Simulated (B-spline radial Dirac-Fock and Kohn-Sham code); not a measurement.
**Core and valence levels of Fm**

System: the free fermium atom in the configuration [Rn] 5f14 (an excited configuration); nuclear rms radius 5.8852 fm (A = 257).

Input of the calculation (task.json; shells as n, l, electrons):

```json
{"items": [{
  "Z": 100,
  "q": 0,
  "cfg": [[1, 0, 2], [2, 0, 2], [2, 1, 6], [3, 0, 2], [3, 1, 6], [3, 2, 10], [4, 0, 2], [4, 1, 6], [4, 2, 10], [4, 3, 14], [5, 0, 2], [5, 1, 6], [5, 2, 10], [5, 3, 14], [6, 0, 2], [6, 1, 6]],
  "A": 257,
  "rrms": 5.8852,
  "do": ["binding"]
}]}
```

Launch: `python xray_run.py task.json out`

These are calculated numbers from a radial B-spline solver; the model is ΔSCF Dirac-Fock with Breit, self-energy and vacuum polarisation, finite nucleus, configuration average. Electron correlation is not included. Energies are counted from the vacuum level. Subshells whose hole state is unreliable or did not converge are left out.

All terms are in eV, carry their sign (relaxation lowers the binding energy) and add up to the binding energy; ⟨r⟩ is the mean radius of the orbital in the initial state.

```
  subshell  −ε (Koopmans)  relaxation    Breit  self-energy  vacuum polarisation  binding energy  ⟨r⟩ (bohr)
    K (1s)       143022.3     -119.92  -645.24      -483.85               137.65        141910.9       0.012
   L1 (2s)        27794.8      -74.80   -83.94       -84.13                23.45         27575.4       0.049
L2 (2p1/2)        26860.1      -81.25  -139.19       -11.29                 3.78         26632.2       0.040
L3 (2p3/2)        21008.1      -73.34   -68.89        -7.91                -0.64         20857.3       0.051
   M1 (3s)         7283.1      -46.40   -17.34       -19.82                 5.58          7205.1       0.129
M2 (3p1/2)         6855.0      -48.25   -29.01        -3.24                 1.01          6775.5       0.121
M3 (3p3/2)         5465.1      -43.79   -13.46        -2.23                -0.20          5405.4       0.141
M4 (3d3/2)         4804.5      -47.89   -12.49         1.09                -0.22          4745.0       0.121
M5 (3d5/2)         4539.1      -46.43    -8.33         0.44                -0.20          4484.6       0.127
   N1 (4s)         1983.3      -26.19    -4.29        -5.48                 1.55          1948.9       0.279
N2 (4p1/2)         1783.7      -26.48    -7.23        -0.83                 0.28          1749.5       0.276
N3 (4p3/2)         1402.1      -24.07    -2.91        -0.57                -0.06          1374.5       0.314
N4 (4d3/2)         1088.4      -24.56    -2.35         0.30                -0.06          1061.8       0.308
N5 (4d5/2)         1020.3      -23.86    -1.31         0.13                -0.06           995.2       0.318
N6 (4f5/2)          607.0      -25.08    -0.34         0.28                -0.05           581.8       0.301
N7 (4f7/2)          588.1      -24.60     0.13         0.21                -0.04           563.8       0.307
   O1 (5s)          464.1      -14.56    -1.11        -1.48                 0.42           447.4       0.572
O2 (5p1/2)          380.1      -14.23    -1.77        -0.22                 0.07           363.9       0.590
O3 (5p3/2)          282.1      -12.36    -0.64        -0.14                -0.01           268.9       0.668
O4 (5d3/2)          157.5      -11.42    -0.41         0.06                -0.01           145.7       0.735
O5 (5d5/2)          141.9      -10.41    -0.18         0.02                -0.01           131.3       0.763
   P1 (6s)          62.99       -5.09    -0.25        -0.30                 0.09           57.43       1.296
P2 (6p1/2)          36.50       -4.35    -0.31        -0.05                 0.02           31.80       1.443
P3 (6p3/2)          21.09       -2.99    -0.11        -0.02                 0.00           17.97       1.770
```

For the deepest level, K (1s), the Breit terms make up -0.455 % of the binding energy, QED -0.244 % and orbital relaxation -0.085 %.
